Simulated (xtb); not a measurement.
xtb input (GFN2-xTB):

```bash
xtb mol.xyz --gfn 2 --sp --chrg 1 --uhf 1
```
mol.xyz:
```
3

K     -0.00000000    -0.00000000    -0.89756538
O      0.00000000     0.00000000     1.78623276
H      0.00000000     0.00000000     2.76388022
```

End of the output:

```
         :::::::::::::::::::::::::::::::::::::::::::::::::::::
         ::                     SUMMARY                     ::
         :::::::::::::::::::::::::::::::::::::::::::::::::::::
         :: total energy              -4.266754681267 Eh    ::
         :: gradient norm              0.007673728027 Eh/a0 ::
         :: HOMO-LUMO gap              3.447178776327 eV    ::
         ::.................................................::
         :: SCC energy                -4.281023526011 Eh    ::
         :: -> isotropic ES            0.176773133399 Eh    ::
         :: -> anisotropic ES         -0.005446055306 Eh    ::
         :: -> anisotropic XC         -0.000221072092 Eh    ::
         :: -> dispersion             -0.000392312588 Eh    ::
         :: repulsion energy           0.014268844744 Eh    ::
         :: add. restraining           0.000000000000 Eh    ::
         :: total charge               1.000000000000 e     ::
         :::::::::::::::::::::::::::::::::::::::::::::::::::::

           -------------------------------------------------
          |                Property Printout                |
           -------------------------------------------------

    * Orbital Energies and Occupations

         #    Occupation            Energy/Eh            Energy/eV
      -------------------------------------------------------------
         1        2.0000           -0.8832362             -24.0341
         2        2.0000           -0.7674579             -20.8836
         3        1.5000           -0.6814704             -18.5438
         4        1.5000           -0.6814704             -18.5438 (HOMO)
         5                         -0.5547889             -15.0966 (LUMO)
         6                         -0.2959776              -8.0540
         7                         -0.2959776              -8.0540
         8                         -0.2528776              -6.8812
         9                          0.0000708               0.0019
      -------------------------------------------------------------
                  HL-Gap            0.1266815 Eh            3.4472 eV
             Fermi-level           -0.6498000 Eh          -17.6820 eV

     #   Z          covCN         q      C6AA      α(0)
     1  19 K        0.614     0.923   358.652    75.720
     2   8 O        1.417    -0.321    19.620     5.967
     3   1 H        0.803     0.397     0.489     1.099

 Mol. C6AA /au·bohr⁶  :        515.508927
 Mol. C8AA /au·bohr⁸  :      76810.653047
 Mol. α(0) /au        :         82.785917

Wiberg/Mayer (AO) data.
largest (>0.10) Wiberg bond orders for each atom

 ---------------------------------------------------------------------------
     #   Z sym  total        # sym  WBO       # sym  WBO       # sym  WBO
 ---------------------------------------------------------------------------
Note: The following floating-point exceptions are signalling: IEEE_UNDERFLOW_FLAG IEEE_DENORMAL
normal termination of xtb
     1  19 K    0.145 --     2 O    0.143
     2   8 O    0.982 --     3 H    0.840     1 K    0.143
     3   1 H    0.842 --     2 O    0.840
 ---------------------------------------------------------------------------

Topologies differ in total number of bonds
Writing topology from bond orders to xtbtopo.mol

molecular dipole:
                 x           y           z       tot (Debye)
 q only:        0.000       0.000      -0.574
   full:       -0.000      -0.000      -0.603       1.533
molecular quadrupole (traceless):
                xx          xy          yy          xz          yz          zz
 q only:       -4.921       0.000      -4.921       0.000       0.000       9.841
  q+dip:       -6.013       0.000      -6.013      -0.000       0.000      12.025
   full:       -5.737       0.000      -5.737      -0.000       0.000      11.474

           -------------------------------------------------
          | TOTAL ENERGY               -4.266754681267 Eh   |
          | GRADIENT NORM               0.007673728027 Eh/α |
          | HOMO-LUMO GAP               3.447178776327 eV   |
           -------------------------------------------------

------------------------------------------------------------------------
------------------------------------------------------------------------
 total:
 SCF:
```
